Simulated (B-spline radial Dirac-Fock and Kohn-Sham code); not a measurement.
## What relativity does to the binding energies of Fm⁶⁺

System: the Fm⁶⁺ ion in the configuration [Rn] 5f8.

Both columns are ΔSCF binding energies of the configuration average from a radial finite-basis atomic code: non-relativistic Hartree-Fock with a point nucleus, and Dirac-Fock with a finite nucleus and the Coulomb interaction alone, averaged over the two j levels with weights 2j+1.

```tsv
shell	Hartree-Fock (eV)	Dirac-Fock (eV)	shift (eV)	shift (%)
1s	120203.2	143009.4	+22806.24	+18.97
2s	21429.8	27829.3	+6399.50	+29.86
2p	20767.5	22992.0	+2224.52	+10.71
3s	5679.1	7348.1	+1669.01	+29.39
3p	5350.2	5994.5	+644.25	+12.04
3d	4742.0	4709.4	-32.58	-0.69
4s	1598.0	2068.1	+470.09	+29.42
4p	1440.5	1615.3	+174.84	+12.14
4d	1147.4	1134.0	-13.39	-1.17
4f	737.1	681.7	-55.38	-7.51
5s	436.2	558.8	+122.53	+28.09
5p	369.4	409.2	+39.81	+10.78
5d	249.3	241.0	-8.23	-3.30
5f	108.2	95.38	-12.77	-11.80
6s	124.7	151.3	+26.59	+21.33
6p	100.6	107.5	+6.89	+6.85
```

Relativity binds 1s, 2s, 2p, 3s, 3p, 4s, 4p, 5s, 5p, 6s, 6p more strongly, among those listed most of all 2s in relative terms, and 3d, 4d, 4f, 5d, 5f more weakly, because the contracted s and p shells screen the nucleus better.

Values without a named source are computed, but for edge energies of neutral atoms, which are taken from tables.
